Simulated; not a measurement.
The numbers below are computed, except where a source is named.
Task: Md III, configuration [Rn] 5f10 6d1 7s2 (not the ground configuration). Level of theory: scalar-relativistic Kohn-Sham, BLYP, spin-polarised, spherical densities, point nucleus; open shells are filled with parallel spins first (spin-orbit coupling, left out, can overturn this in heavy ions) (a radial shooting solver on a logarithmic mesh with Libxc functionals). Some entries of the table are withheld. Estimate them.

| orbital | occ. | eigenvalue (hartree) | <r^2> (bohr^2) |
|---|---|---|---|
| 1s down | 1 | -5392.605 | 0.0001975 |
| 1s up | 1 | -5392.604 | 0.0001975 |
| 2s up | 1 | -1047.348 | 0.002916 |
| 2s down | 1 | -1047.346 | 0.002916 |
| 2p up | 3 | -835.4565 | 0.002774 |
| 2p down | 3 | -835.4547 | 0.002774 |
| 3s up | 1 | -272.9991 | 0.01876 |
| 3s down | 1 | -272.9743 | 0.01875 |
| 3p up | 3 | -215.5013 | 0.02106 |
| 3p down | 3 | -215.4746 | 0.02105 |
| 3d up | 5 | -173.2427 | 0.01770 |
| 3d down | 5 | -173.2212 | 0.01770 |
| 4s up | 1 | -74.11711 | 0.08491 |
| 4s down | 1 | -74.10064 | 0.08492 |
| 4p up | 3 | -55.44324 | 0.1023 |
| 4p down | 3 | -55.42964 | 0.1023 |
| 4d up | 5 | -39.34381 | 0.1106 |
| 4d down | 5 | -39.32842 | 0.1105 |
| 4f up | 7 | -23.17273 | 0.1041 |
| 4f down | 7 | -23.14858 | 0.1040 |
| 5s up | 1 | -18.14249 | 0.3440 |
| 5s down | 1 | -18.06850 | 0.3431 |
| 5p up | 3 | -12.13524 | 0.4463 |
| 5p down | 3 | -12.04280 | 0.4452 |
| 5d up | 5 | -6.57315 | 0.5946 |
| 5d down | 5 | -6.46977 | 0.5938 |
| 6s up | 1 | -3.45088 | 1.571 |
| 6s down | 1 | -3.36354 | 1.584 |
| 6p up | 3 | -1.96128 | 2.431 |
| 6p down | 3 | -1.89310 | 2.470 |
| 5f up | 7 | -1.45553 | (1) |
| 5f down | 3 | -1.35453 | (2) |
| 7s up | 1 | -0.75959 | 8.999 |
| 6d up | 1 | -0.74239 | (3) |
| 7s down | 1 | -0.73515 | 9.308 |
| 6d down | 0 | -0.70230 | (4) |

Result: 
(1) 5f up <r^2> (bohr^2): 1.136
(2) 5f down <r^2> (bohr^2): 1.158
(3) 6d up <r^2> (bohr^2): 5.385
(4) 6d down <r^2> (bohr^2): 5.656

Cost: the run behind this took 0.38 s of wall time on one thread of Arm Neoverse V2. The host was shared with other jobs, which can slow a run.
